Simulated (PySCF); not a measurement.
Computed structure and properties of [RaF3(NH3)]−

System: [RaF3(NH3)]− (singlet); start: template (C3v). Method: PySCF 2.14.0, RKS PBE0, Ra CRENBL with ECP78, F def2-SVP, N def2-SVP, H def2-SVP; non-relativistic Hamiltonian with scalar-relativistic core potentials where named; density fitting; no spin-orbit coupling.

Input of the relaxation:

```python
mol = gto.M(atom='''
Ra     0.00866    -0.00866     0.00866
F      1.40386     1.38654     1.40386
F     -1.38654    -1.40386     1.40386
F      1.40386    -1.40386    -1.38654
N     -1.65984     1.65984    -1.65984
H     -2.27304     2.27304    -1.12284
H     -1.12284     2.27304    -2.27304
H     -2.27304     1.12284    -2.27304''',
    basis={'Ra': 'CRENBL', 'F': 'def2-SVP', 'N': 'def2-SVP', 'H': 'def2-SVP'},
    ecp={'Ra': 'CRENBL'},
    charge=-1, spin=0)
mf = dft.RKS(mol, xc='PBE0')
mf.grids.atom_grid = (50, 194)
mf = mf.density_fit()  # fitting sets: Ra AutoAux, F def2-universal-JKFIT, N def2-universal-JKFIT, H def2-universal-JKFIT
mf.conv_tol = 1e-08; mf.max_cycle = 55
mf.kernel(dm0)  # dm0: converged density of the start geometry
# quasi-Newton relaxation in Cartesian coordinates to a largest gradient under 0.00045 Eh/bohr, steps kept in the point group
```

Run from Python with OMP_NUM_THREADS=2; the lines above give its settings. Where DIIS fails, smearing, a level shift and second-order steps follow.
It took 48 s on 2 threads of Arm Neoverse V1, with other jobs on the host, from the converged density of the start.

Course of the relaxation:

```tsv
step	energy above end (eV)	largest force component within the symmetry (eV/Å)
0	0.1937	0.586
1	0.1551	0.460
2	0.0950	0.204
3	0.0801	0.137
4	0.0521	0.177
5	0.0362	0.185
6	0.0224	0.071
7	0.0171	0.079
8	0.0123	0.081
9	0.0039	0.082
10	0.0020	0.062
11	0.0009	0.025
12	0.0000	0.001
```

Relaxed geometry (C3v):

```xyz
8

Ra    0.1883   -0.1883    0.1883
F     1.2375    1.7443    1.2375
F    -1.7443   -1.2375    1.2375
F     1.2375   -1.2375   -1.7443
N    -1.5430    1.5430   -1.5430
H    -2.1452    2.1452   -0.9845
H    -0.9845    2.1452   -2.1452
H    -2.1452    0.9845   -2.1452
```

```
     contact      Å
  Ra1–F2 (F)  2.437
  Ra1–F3 (F)  2.437
  Ra1–F4 (F)  2.437
Ra1–N5 (NH3)  2.999
```

On the finer grid (75, 302):

```
HOMO                                                          : -2.46 eV
LUMO                                                          : 2.55 eV
Dipole about the centre of mass                               : 4.35 D
Set of Mulliken populations of Ra1 outside the core potential : s 2.11, p 6.30, d 0.82
D3(BJ) dispersion energy (not in the energies)                : -0.096 eV
```

| atom | Mulliken (e) | Löwdin (e) | spin (e) |
| --- | --- | --- | --- |
| Ra1 | 0.78 | 0.53 | 0.00 |
| F2 | -0.63 | -0.56 | 0.00 |
| F3 | -0.63 | -0.56 | 0.00 |
| F4 | -0.63 | -0.56 | 0.00 |
| N5 | -0.30 | -0.09 | 0.00 |
| H6 | 0.13 | 0.08 | 0.00 |
| H7 | 0.13 | 0.08 | 0.00 |
| H8 | 0.13 | 0.08 | 0.00 |

On the grid (50, 194), as all that follows. Harmonic modes: a minimum; lowest 62 cm⁻¹ (negative: unstable), highest 3656 cm⁻¹, zero-point energy 1.091 eV.

Taking off one F (charge -1, singlet; the rest: singlet) in vacuum, both parts rigid, costs 4.33 eV; the small basis without counterpoise inflates it.

Rigid scan of F along the line from its metal:

distance to F2 (Å), energy (eV) and a bar:
```
     2.14      0.568 #########
     2.24      0.212 ###
     2.34      0.046 #
     2.44      0.000 
     2.54      0.043 #
     2.64      0.138 ##
     2.84      0.409 ######
     3.14      0.868 #############
     3.54      1.428 ######################
     4.04      1.987 ##############################
```

Taking off one NH3 (charge 0, singlet; the rest: singlet) in vacuum, both parts rigid, costs 0.53 eV; the small basis without counterpoise inflates it.

Rigid scan of NH3 along the line from its metal:

(distance to N5 (Å), energy (eV)): (2.70, 0.146), (2.80, 0.056), (2.90, 0.012), (3.00, 0.000), (3.10, 0.009), (3.20, 0.032), (3.40, 0.098), (3.70, 0.209), (4.10, 0.332), (4.60, 0.432)

One start shape was tried, so this needn't be the lowest isomer.
